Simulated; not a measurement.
Someone proposes this structure and relaxes it. RuS, multiplicity 7; pre-relaxed with r2SCANh/def2-TZVP with def2 ECPs. The geometry shown is the pre-relaxed one.

```xyz
2

Ru     0.0127    -0.0181    -1.0865
S     -0.0127     0.0181     1.0865
```
Charge 0, spin multiplicity 7 (not the ground state of RuS, which is a quintet).

Level of theory: frozen-core MP2/def2-TZVP with def2 ECPs, unrestricted.

Convergence was not reached. Cause: geometry relaxation stalled after 50 steps at max|allowed force component| = 5.03e0 eV/Å: a line search along the steepest descent rejected every trial down to a displacement of 9.8e-6 Å, where the energy changed by +1.53e-4 eV against the -9.82e-5 eV the forces predict. The energy disagrees with the forces at that scale, which further steps cannot mend.

It made 50 energy evaluations.
